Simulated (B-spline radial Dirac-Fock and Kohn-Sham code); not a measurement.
**Auger decay of the N6 hole in Cf³⁺**

System: Cf³⁺ in the configuration 1s2 2s2 2p6 3s2 3p6 3d10 4s2 4p6 4d10 4f14 5s2 5p6 5d10 5f8 6s2 6p6 7p1 (an excited configuration).

The run's input, task.json:

```json
{"items": [{
  "Z": 98,
  "q": 3,
  "cfg": [[1, 0, 2], [2, 0, 2], [2, 1, 6], [3, 0, 2], [3, 1, 6], [3, 2, 10], [4, 0, 2], [4, 1, 6], [4, 2, 10], [4, 3, 14], [5, 0, 2], [5, 1, 6], [5, 2, 10], [5, 3, 8], [6, 0, 2], [6, 1, 6], [7, 1, 1]],
  "A": 251,
  "rrms": 5.8435,
  "do": ["binding", "quiet", "decay"],
  "holes": ["K", "L1", "L2", "L3", "M1", "M2", "M3", "M4", "M5", "N1", "N2", "N3", "N4", "N5", "N6", "N7"]
}]}
```

Command: `python xray_run.py task.json out`

These are calculated numbers from a B-spline atomic structure program; the model is a relativistic independent-particle model: LDA orbitals of the hole state, radiative multipoles to third order, Auger rates from the Coulomb interaction with a continuum orbital, Dirac-Fock energies. Kinetic energies are configuration averages from the vacuum level; the two-hole energies are estimated from single-hole states.

```
transition  kinetic energy (eV)  width (meV)  share (%)
   N6-O2O5                 0.70         14.9        2.6
   N6-O1O6                50.78         44.6        7.7
   N6-O3O4                72.19         41.6        7.2
   N6-O3O5                86.46         31.8        5.5
   N6-O2O6                130.7         43.1        7.4
   N6-O3O6                214.1         67.0       11.5
   N6-O4O6                334.5         60.2       10.3
   N6-O5O6                346.5         89.5       15.4
   N6-O6O6                474.6         27.9        4.8
   N6-O6O7                476.4         46.0        7.9
```

The listed channels hold 80 % of the non-radiative rate. Summed by principal shells, of 0.582 eV in all: NOO 88.7 %, NOP 10.9 %, NOQ 0.2 %.
